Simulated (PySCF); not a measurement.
Match the calculated data to a structure.

All candidates are C3H11NSi2.

* UV, first state: lowest singlet excitation: 5.67 eV (219 nm, f = 0.007) [TDDFT PBE0/def2-SVPD]
* Triplet: lowest triplet excitation (Tamm–Dancoff): 5.51 eV [TDA PBE0/def2-SVPD]
* 1H NMR: chemical shifts (computed TMS as zero) by class: 5.68 (1 H), 4.85 (1 H), 4.80 (1 H), 2.77 (3 H), 0.43 (2 H), 0.42 (2 H), 0.08 (1 H) ppm [GIAO PBE0/pcSseg-1]
* Rotational structure: rotational constants A, B, C: 5.052, 1.321, 1.203 GHz [GFN2-xTB]
* 13C NMR: chemical shifts (computed TMS as zero) by class: 30.3 (1 C), -0.5 (2 C) ppm [GIAO PBE0/pcSseg-1]
* UV, strongest line: among the 6 lowest singlet transitions: S5 at 6.74 eV (184 nm, f = 0.020) [TDDFT PBE0/def2-SVPD]

Gas-phase values; electronic properties from PySCF, density fitting. Levels stand in brackets. Geometry: GFN2-xTB, one conformer, isolated molecule. NMR values are class means; diastereotopic atoms form classes of their own.

Problem. Which candidate is it?
A. `C[Si@H]1CN[SiH2]C1`
B. `C[Si@@H]1CC[SiH2]N1`
C. `CN[SiH]1C[SiH2]C1`
D. `[SiH3]C[Si@@H]1CCN1`
E. `C1CN[SiH2][SiH2]C1`

Solution. C. It is `CN[SiH]1C[SiH2]C1`. Numbering: `[CH3:1][NH:2][SiH:3]1[CH2:4][SiH2:5][CH2:6]1`. Its formula, C3H11NSi2, gives 1 degree of unsaturation: 1 ring and 0 π bonds in the structure found. 3 carbons fall into 2 classes; from least to most shielded: N-methyl carbon [C1] (30.3 ppm), ring sp3 carbon bound to silicon [C4/C6] (-0.5 ppm, 2 C, up to 2.8 ppm apart in this geometry). Hydrogen classes from least to most shielded: 1 H on an SiH silicon, Si3 (5.68 ppm), 1 H on an SiH2 silicon, Si5 (4.85 ppm), 1 H on an SiH2 silicon, Si5 (4.80 ppm), 3 H on an N-methyl carbon, C1 (2.77 ppm), 2 H on 2 like atoms (sp3 carbon bound to silicon), C4/C6 (0.43 ppm), 2 H on 2 like atoms (sp3 carbon bound to silicon), C4/C6 (0.42 ppm), 1 H on a silicon-bound nitrogen, N2 (0.08 ppm). The optimised geometry has point group C1 and is an asymmetric top.

The others, at the same levels:
- `C[Si@H]1CN[SiH2]C1` fails: it has 3 carbon classes against 2; its computed 13C shifts are 33.7 (1 C), -2.6 (1 C), -10.8 (1 C) ppm, 1H shifts are 5.07 (1 H), 5.05 (1 H), 4.65 (1 H), 3.07 (1 H), 2.50 (1 H), 0.31 (1 H), 0.17 (3 H), -0.23 (1 H), -0.24 (1 H) ppm and rotational constant A is 3.846 GHz (against 5.052 GHz).
- `C[Si@@H]1CC[SiH2]N1` fails: it has 3 carbon classes against 2; its computed 13C shifts are 11.3 (1 C), 8.0 (1 C), 0.1 (1 C) ppm, 1H shifts are 5.14 (1 H), 4.97 (1 H), 4.97 (1 H), 1.22 (1 H), 1.18 (1 H), 1.07 (1 H), 0.71 (1 H), 0.17 (3 H), -0.37 (1 H) ppm and rotational constant A is 4.076 GHz (against 5.052 GHz).
- `[SiH3]C[Si@@H]1CCN1` fails: it has 3 carbon classes against 2; its computed 13C shifts are 48.0 (1 C), 14.1 (1 C), -2.3 (1 C) ppm, 1H shifts are 6.10 (1 H), 4.10 (3 H), 3.96 (1 H), 3.89 (1 H), 1.78 (1 H), 1.43 (1 H), 0.17 (1 H), 0.12 (1 H), -0.36 (1 H) ppm and lowest triplet excitation (Tamm–Dancoff) is 5.29 eV (against 5.51 eV).
- `C1CN[SiH2][SiH2]C1` fails: it has 3 carbon classes against 2; its computed 13C shifts are 48.7 (1 C), 32.8 (1 C), 10.8 (1 C) ppm, 1H shifts are 5.02 (2 H), 3.81 (2 H), 3.00 (2 H), 1.79 (2 H), 1.19 (2 H), 0.33 (1 H) ppm and rotational constant A is 2.601 GHz (against 5.052 GHz).

Each candidate is one conformer, not necessarily the lowest. Dipoles, sizes and rotational constants follow the conformer. The torsions of the flexible species, by atom-mapped SMILES:
- `[CH3:1][NH:2][SiH:3]1[CH2:4][SiH2:5][CH2:6]1`: C1–N2–Si3–C4 -173°
- `[SiH3:1][CH2:2][Si@@H:3]1[CH2:4][CH2:5][NH:6]1`: Si1–C2–Si3–C4 39°

The conformers of `C[Si@H]1CN[SiH2]C1` and `C[Si@@H]1CC[SiH2]N1` aren't listed.

Run times: 9 timed runs behind this (inputs of 17 atoms) took 20 to 83 s of wall time each (median 44 s), on one thread of various Arm Neoverse and Intel Xeon processors (where recorded). Of these: PBE0/pcSseg-1 NMR shielding (5 runs), 20 to 45 s each; TDDFT PBE0/def2-SVPD (2 runs), 44 to 66 s each. The times give a sense of scale, and aren't a controlled comparison. Some hosts were shared, so the times are rough.
